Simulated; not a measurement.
Input:

Input:
```yaml
crystal:
  periodic: [false, false, false]
  atoms:
    - {symbol: Ge, position_ang: [-0.00000000, -0.00000000, -0.38851526]}
    - {symbol: F, position_ang: [0.00000000, 0.00000000, 1.38138759]}
basis:
  gaussian:
    orbitals: def2-TZVPD
hamiltonian:
  xc: {name: CAM-B3LYP}
total_charge: 1
```

Q: Which total energy does the run end on?

A: -2176.70293 Eh (CAM-B3LYP/def2-TZVPD). The basis has 94 functions.

This state (charge 1, singlet) is run at the relaxed geometry of the species with charge 0 and multiplicity 2.
